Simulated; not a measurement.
Program: an electronic-structure code.

Input file:

```yaml
crystal:
  periodic: [false, false, false]
  atoms:
    - { symbol: B, position_ang: [0.249305, 0.093827, 0.908379] }
    - { symbol: "N", position_ang: [1.271459, -0.419849, -0.163813] }
    - { symbol: Al, position_ang: [-0.443698, -0.88628, -0.931846] }
    - { symbol: B, position_ang: [-1.113868, 0.740157, 0.19305] }
    - { symbol: H, position_ang: [0.437258, -0.106874, 2.061824] }
    - { symbol: H, position_ang: [-0.069245, 1.400899, 0.648264] }
    - { symbol: H, position_ang: [1.838333, 0.297693, -0.623334] }
    - { symbol: H, position_ang: [1.920335, -1.126649, 0.190563] }
    - { symbol: H, position_ang: [-0.938691, -2.030155, -1.860598] }
    - { symbol: H, position_ang: [-1.031041, 0.877078, -1.07596] }
    - { symbol: H, position_ang: [-2.120137, 1.160143, 0.653481] }
total_charge: 1
basis:
  gaussian: { orbitals: "6-31G*" }
hamiltonian:
  xc: r2scan
  dispersion: d4
neb:
  order_check: false
  images: 7
  f_tol: 0.05
  max_iterations: 8
  initial_path: idpp
  spring: 0.5
  final_atoms:
    - { symbol: B, position_ang: [0.249305, 0.093827, 0.908379] }
    - { symbol: "N", position_ang: [1.271459, -0.419849, -0.163813] }
    - { symbol: Al, position_ang: [-0.443698, -0.88628, -0.931846] }
    - { symbol: B, position_ang: [-1.113868, 0.740157, 0.19305] }
    - { symbol: H, position_ang: [0.437258, -0.106874, 2.061824] }
    - { symbol: H, position_ang: [-0.069245, 1.400899, 0.648264] }
    - { symbol: H, position_ang: [1.838333, 0.297693, -0.623334] }
    - { symbol: H, position_ang: [1.920335, -1.126649, 0.190563] }
    - { symbol: H, position_ang: [-0.938691, -2.030155, -1.860598] }
    - { symbol: H, position_ang: [-1.031041, 0.877078, -1.07596] }
    - { symbol: H, position_ang: [-2.120137, 1.160143, 0.653481] }
```

Run as:

```bash
$ dft run input.yaml --threads 1 --pin off --max-ram 2048MiB --backend cpu --events-out ev --progress --plain --runs-dir out
```

Q: What happens when this is run?

A: The input was rejected before any iteration.

```
Error: invalid value for `neb.final_atoms`: is identical to crystal.atoms — the two endpoints must differ for a path to exist
```

Cost: the r2SCAN-D4/6-31G* path search behind this (11 atoms in its input) lasted 0.02 s of wall time on one thread of Arm Neoverse V1. The host was shared with other jobs. The program was a development build.
